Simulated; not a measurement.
Program: an electronic-structure code.

input.yaml

```yaml
crystal:
  periodic: [false, false, false]
  atoms:
    - { symbol: O, position_ang: [1.069914, -2.256553, 0.815391] }
    - { symbol: C, position_ang: [0.717388, -1.224321, 0.588284] }
    - { symbol: Si, position_ang: [-0.026176, 0.659136, 0.140508] }
    - { symbol: O, position_ang: [-1.260984, 0.283944, -0.822552] }
    - { symbol: H, position_ang: [1.2051, 1.235157, -0.437681] }
    - { symbol: H, position_ang: [-0.443555, 1.019312, 1.504837] }
    - { symbol: H, position_ang: [-1.261697, 0.283315, -1.788788] }
magnetization:
  spin_polarized: true
  initial_magnetization: 1
total_charge: 1
basis:
  gaussian: { orbitals: def2-SVP }
hamiltonian:
  xc: pbe0
  dispersion: d4
neb:
  order_check: false
  images: 3
  f_tol: 0.05
  max_iterations: 8
  climbing: false
  final_atoms:
    - { symbol: O, position_ang: [-0.03233479, 0.16035447, 1.47270186] }
    - { symbol: C, position_ang: [0.51137032, -0.85475923, 0.98146792] }
    - { symbol: Si, position_ang: [0.22195047, 0.32884757, -0.35910784] }
    - { symbol: O, position_ang: [-1.10143346, 0.06766288, -1.20645982] }
    - { symbol: H, position_ang: [1.18879537, 1.39475995, -0.63544695] }
    - { symbol: H, position_ang: [0.77259415, -1.75413992, 1.56702821] }
    - { symbol: H, position_ang: [-1.56095207, 0.65726428, -1.82018438] }
  initial_path:
    images:
      - { positions_ang: [[1.069914, -2.256553, 0.815391], [0.717388, -1.224321, 0.588284], [-0.026176, 0.659136, 0.140508], [-1.260984, 0.283944, -0.822552], [1.2051, 1.235157, -0.437681], [-0.443555, 1.019312, 1.504837], [-1.261697, 0.283315, -1.788788]] }
      - { positions_ang: [[1.01823446, -2.10722893, 1.019954], [0.69081774, -1.12637753, 0.64773896], [-0.01335615, 0.74852598, 0.10863609], [-1.24877609, 0.38597462, -0.8291442], [1.22147996, 1.2618018, -0.48101979], [-0.31322211, 0.49301162, 1.31153179], [-1.3551878, 0.34428245, -1.77769785]] }
      - { positions_ang: [[0.96655491, -1.95790485, 1.22451699], [0.66424747, -1.02843406, 0.70719391], [-0.00053631, 0.83791595, 0.07676419], [-1.23656818, 0.48800523, -0.8357364], [1.23785993, 1.2884466, -0.52435858], [-0.18288922, -0.03328877, 1.11822658], [-1.4486786, 0.4052499, -1.7666077]] }
      - { positions_ang: [[0.46711006, -0.89877519, 1.34860942], [0.5878089, -0.94159665, 0.84433092], [0.11070708, 0.58338176, -0.14117183], [-1.16900082, 0.27783406, -1.02109811], [1.21332765, 1.34160328, -0.57990276], [0.29485246, -0.89371434, 1.3426274], [-1.50481533, 0.53125709, -1.79339604]] }
      - { positions_ang: [[-0.03233479, 0.16035447, 1.47270186], [0.51137032, -0.85475923, 0.98146792], [0.22195047, 0.32884757, -0.35910784], [-1.10143346, 0.06766288, -1.20645982], [1.18879537, 1.39475995, -0.63544695], [0.77259415, -1.75413992, 1.56702821], [-1.56095207, 0.65726428, -1.82018438]] }
```

Launched with:

```bash
$ dft run input.yaml --threads 1 --pin off --max-ram 2048MiB --backend cpu --events-out ev --progress --plain --runs-dir out
```

Question: Does this input run?

Answer: The input was rejected before any iteration.

```
Error: a molecule whose nuclei and cores have a total charge of 39 cannot have a net charge of 1 together with 1 unpaired electrons
```

The PBE0-D4/def2-SVP path search behind this (7 atoms in its input) lasted 0.09 s of wall time on one thread of Intel Xeon at 2.5 GHz (Skylake/Cascade Lake). The host was shared with other jobs. The program was a development build.
